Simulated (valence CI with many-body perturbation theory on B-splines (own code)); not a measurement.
## E1 transitions of Mc XXXV

Computed by valence CI with perturbative core correlation (CI+MBPT): three valence electrons over a frozen Dirac-Fock core [Xe] 4f14 5d10, radial functions for each j: 7 s, 7 p, 7 d, 7 f, 4 g, 2 h, with the one-electron correlation potential Σ1, the two-electron term Σ2, the three-electron term Σ3, Breit, model QED; selected CI, second order for the rest, scaled by the run's own slope (own B-spline code, finite nucleus).

No measured spectrum was set against this ion. As an estimate, large intervals hold to a few tenths of a per cent, small ones and those within an open d or f shell to about a per cent. Excitations out of the core, of the other parity, are not computed and may begin above about 173 eV (a cautious bound); beyond it only levels of the ground parity were kept, without lifetimes. The start configuration was taken from a lighter ion of the sequence.

Lines 151 to 200 of 578 in falling wavelength, among levels below 1392500 cm⁻¹, chosen from the strongest by gf and those to the six lowest levels. Wavelengths and rates use the calculated energies. Electric multipoles are in the length gauge, E1 and E2 with the static RPA response of the core. Weak lines are less certain than strong ones. Lines between different terms over intervals too small for the method are left out, as are lines whose strength nearly cancels.

Levels are named by their leading jj configuration (3d3/2^4 stands for four electrons in 3d with j = 3/2), which in mixed levels can hold well under half, so a name can repeat and another be missing. Letters in brackets count levels of one name in rising energy.

```csv
λ vac (Å),Upper,Lower,A (s⁻¹),S (a.u.) with core polarisation,S without
221.5,(5f5/2^2 6p1/2) J=7/2,(5f5/2^2 6s) J=9/2,1.53e+10,6.57e-01,9.74e-01
221.0,(5f5/2 5f7/2 6p1/2) J=5/2 [b],(5f5/2 5f7/2 6s) J=5/2 [b],9.19e+09,2.94e-01,4.35e-01
221.0,(5f5/2 5f7/2 6p1/2) J=5/2 [b],(5f5/2 5f7/2 6s) J=3/2 [a],6.74e+09,2.15e-01,3.19e-01
220.2,(5f5/2 5f7/2 6p1/2) J=7/2 [b],(5f5/2 5f7/2 6s) J=5/2 [a],5.26e+09,2.22e-01,3.28e-01
219.9,(5f5/2 5f7/2 6p1/2) J=11/2 [b],(5f5/2 5f7/2 6s) J=13/2,1.49e+10,9.38e-01,1.39e+00
219.9,(5f5/2 5f7/2 6p1/2) J=7/2 [b],(5f5/2 5f7/2 6s) J=9/2 [b],5.44e+09,2.28e-01,3.38e-01
219.8,(5f7/2^2 6p1/2) J=5/2,(5f7/2^2 6s) J=5/2,9.85e+09,3.10e-01,4.59e-01
219.8,(5f5/2 5f7/2 6p1/2) J=3/2 [b],(5f5/2 5f7/2 6s) J=3/2 [b],8.90e+09,1.87e-01,2.76e-01
219.0,(5f5/2^2 6p1/2) J=3/2,(5f5/2^2 6s) J=3/2,4.16e+09,8.63e-02,1.28e-01
218.3,(5f7/2^2 6p1/2) J=9/2,(5f7/2^2 6s) J=9/2,9.03e+09,4.64e-01,6.87e-01
218.3,(5f5/2 5f7/2 6p1/2) J=9/2 [b],(5f5/2 5f7/2 6s) J=7/2 [a],3.09e+09,1.59e-01,2.35e-01
217.5,(5f7/2^2 6p1/2) J=13/2,(5f7/2^2 6s) J=13/2,9.21e+09,6.55e-01,9.72e-01
216.8,(5f5/2 5f7/2 6p1/2) J=9/2 [b],(5f5/2 5f7/2 6s) J=9/2 [a],1.03e+08,5.19e-03,7.66e-03
216.5,(5f5/2^2 6p1/2) J=7/2,(5f5/2^2 6s) J=7/2,6.41e+09,2.57e-01,3.81e-01
216.2,(5f5/2 5f7/2 6p1/2) J=3/2 [a],(5f5/2 5f7/2 6s) J=5/2 [a],1.58e+09,3.15e-02,4.65e-02
216.2,(5f5/2 6p1/2^2) J=5/2,(5f5/2 6s 6p1/2) J=5/2 [b],1.60e+10,4.77e-01,7.13e-01
215.8,(5f5/2 6p1/2^2) J=5/2,(5f5/2 6s 6p1/2) J=3/2,1.05e+10,3.11e-01,4.63e-01
215.8,(5f5/2 5f7/2 6p1/2) J=7/2 [b],(5f5/2 5f7/2 6s) J=7/2 [a],6.72e+08,2.66e-02,3.95e-02
215.6,(5f5/2 5f7/2 6p1/2) J=9/2 [b],(5f5/2 5f7/2 6s) J=11/2 [a],5.13e+09,2.54e-01,3.76e-01
214.3,(5f5/2 5f7/2 6p1/2) J=7/2 [b],(5f5/2 5f7/2 6s) J=9/2 [a],3.40e+09,1.32e-01,1.96e-01
214.2,(5f7/2 6p1/2^2) J=7/2,(5f7/2 6s 6p1/2) J=7/2 [b],1.69e+10,6.56e-01,9.80e-01
214.0,(5f7/2 6p1/2^2) J=7/2,(5f7/2 6s 6p1/2) J=5/2,1.16e+10,4.49e-01,6.67e-01
213.7,(5f5/2 5f7/2 6p1/2) J=3/2 [b],(5f5/2 5f7/2 6s) J=5/2 [b],2.32e+09,4.46e-02,6.62e-02
213.6,(5f5/2 5f7/2 6p1/2) J=3/2 [b],(5f5/2 5f7/2 6s) J=3/2 [a],2.64e+09,5.09e-02,7.58e-02
213.4,(5f5/2 5f7/2 6p1/2) J=5/2 [b],(5f5/2 5f7/2 6s) J=7/2 [b],3.78e+08,1.09e-02,1.60e-02
212.5,(5f5/2 6p1/2^2) J=5/2,(5f5/2 6s 6p1/2) J=7/2,2.25e+10,6.41e-01,9.55e-01
212.5,(5f7/2^2 6p1/2) J=5/2,(5f7/2^2 6s) J=7/2,4.56e+07,1.30e-03,2.02e-03
211.8,(5f7/2 6p1/2^2) J=7/2,(5f7/2 6s 6p1/2) J=9/2,2.16e+10,8.12e-01,1.21e+00
211.3,(5f5/2 5f7/2 6p1/2) J=5/2 [b],(5f5/2 5f7/2 6s) J=5/2 [a],2.47e+08,6.90e-03,1.03e-02
211.3,(5f5/2 5f7/2 6p1/2) J=11/2 [b],(5f5/2 5f7/2 6s) J=9/2 [b],5.27e+07,2.94e-03,4.28e-03
208.1,(5f5/2 5f7/2 6p1/2) J=13/2,(5f5/2 5f7/2 6s) J=11/2 [a],4.00e+08,2.49e-02,3.68e-02
207.2,(5f5/2 5f7/2 6p1/2) J=5/2 [b],(5f5/2 5f7/2 6s) J=7/2 [a],1.60e+09,4.22e-02,6.29e-02
206.1,(5f5/2 5f7/2 6p1/2) J=11/2 [b],(5f5/2 5f7/2 6s) J=9/2 [a],2.31e+08,1.20e-02,1.78e-02
204.5,(5f5/2 5f7/2 6p1/2) J=3/2 [b],(5f5/2 5f7/2 6s) J=5/2 [a],5.68e+08,9.59e-03,1.44e-02
203.6,(5f7/2 6s 6p1/2) J=7/2 [a],(5f5/2 6s^2) J=5/2,7.57e+07,2.52e-03,3.78e-03
200.5,(5f5/2 6p1/2^2) J=5/2,(5f5/2 6s 6p1/2) J=5/2 [a],1.98e+09,4.72e-02,7.04e-02
199.9,(5f7/2 6p1/2^2) J=7/2,(5f7/2 6s 6p1/2) J=7/2 [a],1.46e+09,4.60e-02,6.87e-02
197.6,(5f7/2^2 6p1/2) J=11/2,(5f5/2 5f7/2 6s) J=11/2 [b],1.69e+08,7.72e-03,1.16e-02
194.8,(5f7/2^2 6p1/2) J=11/2,(5f5/2 5f7/2 6s) J=13/2,6.38e+07,2.79e-03,4.16e-03
194.4,(5f5/2 5f7/2 6p1/2) J=7/2 [a],(5f5/2^2 6s) J=5/2,2.25e+08,6.53e-03,9.73e-03
194.2,(5f7/2^2 6p1/2) J=13/2,(5f5/2 5f7/2 6s) J=11/2 [b],8.36e+07,4.23e-03,6.24e-03
193.7,(5f5/2 6s 6p1/2) J=7/2,(5f7/2^3) J=5/2,1.77e+08,5.07e-03,7.59e-03
192.7,(5f5/2 5f7/2 6p1/2) J=5/2 [a],(5f5/2^2 6s) J=5/2,9.43e+07,2.00e-03,2.95e-03
191.7,(5f5/2 5f7/2 6p1/2) J=3/2 [b],(5f5/2^2 6s) J=1/2,2.86e+08,3.98e-03,5.88e-03
191.4,(5f7/2^2 6p1/2) J=13/2,(5f5/2 5f7/2 6s) J=13/2,1.40e+08,6.78e-03,1.00e-02
191.0,(5f5/2 6s 6p1/2) J=3/2,(5f7/2^3) J=5/2,1.83e+08,2.52e-03,3.77e-03
190.8,(5f7/2 6s 6p1/2) J=5/2,(5f5/2 6s^2) J=5/2,1.14e+08,2.35e-03,3.55e-03
190.7,(5f5/2 6s 6p1/2) J=5/2 [b],(5f7/2^3) J=5/2,1.79e+08,3.67e-03,5.52e-03
190.6,(5f7/2 6s 6p1/2) J=7/2 [b],(5f5/2 6s^2) J=5/2,1.43e+08,3.91e-03,5.81e-03
190.4,(5f5/2 5f7/2 6p1/2) J=11/2 [a],(5f5/2^2 6s) J=9/2,4.60e+08,1.88e-02,2.78e-02
```

The run behind this took 96 s (wall time) on one thread of Intel Xeon at 2.3 GHz. The host was shared, so the time is rough.
